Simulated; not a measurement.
Start from `[SiH3]C#CCBr` and change one atom or group to get `COC#C[SiH3]`.

PBE0-D4/def2-TZVP geometries, multiplicity 1.

Scalar relativity is left out up to krypton. Spin–orbit coupling is left out; it splits and shifts lone-pair levels of the heavy atoms by tenths of an eV.

| property | `[SiH3]C#CCBr` |
| --- | --- |
| HOMO–LUMO gap (PBE/def2-TZVPP) / eV | 4.60 |
| HOMO energy (PBE/def2-TZVPP) / eV | -6.76 |
| LUMO energy (PBE0/def2-TZVPP) / eV | -1.22 |
| HOMO–LUMO gap (ωB97M-V/def2-TZVPP) / eV | 10.99 |
| LUMO energy (ωB97M-V/def2-TZVPP) / eV | 0.82 |
| HOMO–LUMO gap (B3LYP/def2-TZVPP) / eV | 6.31 |

Task: What does the change do to each property? (Best estimate.)

Result: Computed: 
```csv
property,`COC#C[SiH3]`,shift
HOMO–LUMO gap (PBE/def2-TZVPP) / eV,5.27,0.67
HOMO energy (PBE/def2-TZVPP) / eV,-5.89,0.87
LUMO energy (PBE0/def2-TZVPP) / eV,0.35,1.57
HOMO–LUMO gap (ωB97M-V/def2-TZVPP) / eV,11.56,0.57
LUMO energy (ωB97M-V/def2-TZVPP) / eV,2.25,1.43
HOMO–LUMO gap (B3LYP/def2-TZVPP) / eV,7.02,0.71
```

With PBE0 the HOMO rises by 0.89 eV and the LUMO rises by 1.57 eV, so the gap widens by about 0.68 eV. PBE moves the HOMO by 0.87 eV and ωB97M-V by 0.85 eV.

B3LYP here is the variant with VWN-RPA as its local correlation; programs differ in this.

Positive LUMOs are unbound, so they and the gaps depend on the basis.

Wall times of runs on species here (10 to 11 atoms): PBE0-D4/def2-TZVPP single point (2 runs), 2.5 to 4.1 s each; B97M-V/def2-TZVPP single point, 9.5 s; PBE0-D4/def2-TZVP relaxation (2 runs), 19 to 34 s each; PBE0-D4/def2-TZVP vibrational analysis, 2.4 min. They ran on 4 threads of Arm Neoverse V1 or Arm Neoverse V2 (where recorded). Some hosts were shared, and the program was a development build.
